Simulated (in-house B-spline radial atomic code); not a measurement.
Ionisation energies along the 49-electron series, configuration [Kr] 4d10 4f3, as differences of self-consistent energies. NIST's values go from ground level to ground level; the uncertainty of those that are theory runs from under 0.1 % in few-electron ions to several per cent in heavy many-electron ones. Computed with a B-spline radial code for spherical atoms: non-relativistic Hartree-Fock, average of the configuration, point nuclei.

This level leaves out relativity, spin-orbit splitting included, which matters for heavy ions.

```tsv
ion	configuration after	ionisation energy (eV)	IE/(q+1)² (eV)	-ε less Coulomb ΔSCF (eV)	tabulated value (eV)	computed minus tabulated (eV)
Ac40+	[Kr] 4d10 4f2	1824.5	1.0854	2.5931	1820	4.5
Th41+	[Kr] 4d10 4f2	1907.6	1.0814	2.6041	1910	-2.4
Pa42+	[Kr] 4d10 4f2	1992.4	1.0775	2.6147	1980	12.4
U43+	[Kr] 4d10 4f2	2078.9	1.0738	2.6249	2070	8.9
Np44+	[Kr] 4d10 4f2	?	?	?	?	?
Pu45+	[Kr] 4d10 4f2	2257.1	1.0667	2.6443	2230	27.1
Am46+	[Kr] 4d10 4f2	?	?	?	?	?
Cm47+	[Kr] 4d10 4f2	2442.2	1.06	2.6622	2410	32.2
```

(1) Fill in the row of Np44+.

(2) Fill in the row of Am46+.

## Answers

(1) ionisation energy (eV): 2167.1; IE/(q+1)² (eV): 1.0702; -ε less Coulomb ΔSCF (eV): 2.6348; tabulated value (eV): 2140; computed minus tabulated (eV): 27.1.

(2) ionisation energy (eV): 2348.8; IE/(q+1)² (eV): 1.0633; -ε less Coulomb ΔSCF (eV): 2.6534; tabulated value (eV): 2320; computed minus tabulated (eV): 28.8.

Timing: 16 timed runs behind this took 0.05 to 0.09 s of wall time each (median 0.08 s), on one thread (processor not recorded).
